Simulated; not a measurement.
Results of a calculation; reference values are marked as such.
Ga XXIII, configuration [He] 2s2 2p3 3p2 (not the ground configuration).

Code: a radial shooting solver on a logarithmic mesh with Libxc functionals. Model: Dirac Kohn-Sham, BLYP, spin-unpolarised, spherical densities, point nucleus; open shells fill j = l - 1/2 first.

Energy parts (eV):
total: -41295.010
kinetic: 42355.604
electron-nucleus: -88108.589
Hartree: 5553.782
exchange-correlation: -1095.806

Orbitals (lengths in bohr, moments of r in powers of bohr; <r^-3> diverges for s and p1/2; r(90%) holds 90 % of the orbital's charge):
| orbital | occ. | eigenvalue (eV) | <r^-3> | <1/r> | r(90%) | <r^2> |
|---|---|---|---|---|---|---|
| 1s1/2 | 2 | -11486.48 | - | 31.36 | 0.0866 | 0.003159 |
| 2s1/2 | 2 | -2333.188 | - | 7.252 | 0.319 | 0.05052 |
| 2p1/2 | 2 | -2224.943 | - | 7.197 | 0.287 | 0.03816 |
| 2p3/2 | 1 | -2193.461 | 969.5 | 7.017 | 0.291 | 0.03938 |
| 3s1/2 | 0 | -921.1325 | - | 2.951 | 0.728 | 0.2872 |
| 3p1/2 | 2 | -884.3612 | - | 2.911 | 0.710 | 0.2662 |
| 3p3/2 | 0 | -876.5218 | 242.9 | 2.864 | 0.716 | 0.2713 |
| 3d3/2 | 0 | -827.5373 | 41.07 | 2.788 | 0.643 | 0.2062 |
| 3d5/2 | 0 | -825.6168 | 40.07 | 2.775 | 0.645 | 0.2075 |
| 4p1/2 | 0 | -476.4275 | - | 1.543 | 1.32 | 0.9770 |
| 4p3/2 | 0 | -473.4596 | 92.12 | 1.525 | 1.32 | 0.9897 |
| 4f5/2 | 0 | -437.6949 | 4.784 | 1.452 | 1.13 | 0.6773 |
| 4f7/2 | 0 | -437.4057 | 4.756 | 1.450 | 1.14 | 0.6787 |

The highest occupied level is 3p1/2 at -884.36 eV. The configuration is held as typed, so some empty levels lie below it. The density falls to 0.001 e/bohr^3 at r = 1.19 bohr. Summed over all electrons, <r^2> = 0.7555 bohr^2, which gives a Langevin (diamagnetic) susceptibility term of -0.598 x 10^-6 cm^3/mol.

Time and hardware: the run behind this needed 0.07 s of wall time on one thread (processor not recorded).
